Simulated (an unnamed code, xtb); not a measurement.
CH4ClLiSi: which of two structures lies lower

Structure X: a singlet given by its coordinates. Structure Y: a singlet given by its coordinates. Both are isolated molecules in the gas phase, relaxed with PBE0-D3(BJ)/def2-SVP.

X (Å):

```xyz
8

C    -0.2684   -0.1675    1.2920
Cl   -3.4876   -0.6916    1.4332
Li   -3.0676   -2.5029    2.6277
Si   -1.4078   -1.6764    1.0939
H    -1.4901   -1.8064   -0.4127
H     0.7574   -0.4726    1.0207
H    -0.2435    0.1904    2.3323
H    -0.5570    0.6659    0.6337
```

Close contacts (Å): C1–Si4 1.90, Cl2–Li3 2.21, Cl2–Si4 2.33, Li3–Si4 2.41, C1–H6 1.10, C1–H7 1.10, C1–H8 1.10, Si4–H5 1.51.

Y (Å):

```xyz
8

C     0.0391   -0.5761   -1.3157
Cl    0.8275    0.3602    1.6548
Li    1.5588   -1.0133   -0.0013
Si   -0.6213    0.5313   -0.0815
H    -0.5391    2.0069   -0.2885
H     0.3928   -0.0845   -2.2341
H    -0.5964   -1.4448   -1.5431
H    -1.8746    0.1714    0.6444
```

Close contacts (Å): C1–Li3 2.06, C1–Si4 1.78, Cl2–Li3 2.27, Cl2–Si4 2.27, Li3–Si4 2.67, C1–H6 1.10, C1–H7 1.10, Si4–H5 1.49, Si4–H8 1.49.

Estimate E(Y) − E(X) at the level CCSD(T)/def2-TZVP.

Calculated at CCSD(T)/def2-TZVP: E(Y) − E(X) = −1.44 kcal/mol, so structure Y lies lower.

Level by level:

```csv
level,geometry,E(Y) − E(X) (kcal/mol),departure from the last row (kcal/mol),"job, with rough time for the two"
PBE0-D3(BJ)/def2-SVP,PBE0-D3(BJ)/def2-SVP,+0.96,+2.40,"optimisation, 26 s"
HF/def2-TZVP,PBE0-D3(BJ)/def2-SVP,−0.41,+1.02,part of the CCSD(T) run
MP2/def2-TZVP,PBE0-D3(BJ)/def2-SVP,−3.67,−2.23,part of the CCSD(T) run
CCSD(T)/def2-TZVP,PBE0-D3(BJ)/def2-SVP,−1.44,,"single point, 23 s"
```

PBE0-D3(BJ)/def2-SVP puts the two in the other order. HF/def2-TZVP finds them nearly level. The largest departure from CCSD(T)/def2-TZVP is that of PBE0-D3(BJ)/def2-SVP, 2.40 kcal/mol. Levels run at GFN2-xTB geometries aren't shown.

With harmonic frequencies from PBE0-D3(BJ)/def2-SVP (ideal gas, rigid rotor, one conformer each, 298.15 K, 1 atm): the zero-point term adds −1.87 kcal/mol; ΔH is −3.57 and ΔG −2.85 kcal/mol.

The correlated steps freeze 11 core orbitals; the last core shell of Li is correlated, in a basis made for valence electrons. Mirror images aren't counted in ΔG. Codes used: unnamed code; the last row on 1 thread of Intel(R) Xeon(R) 6975P-C (Granite Rapids) on a shared host.

Run times: 12 timed runs behind this (inputs of 8 atoms), on one thread of Intel Xeon 6975P-C (Granite Rapids). The machines were shared, and the unnamed code was a development build.
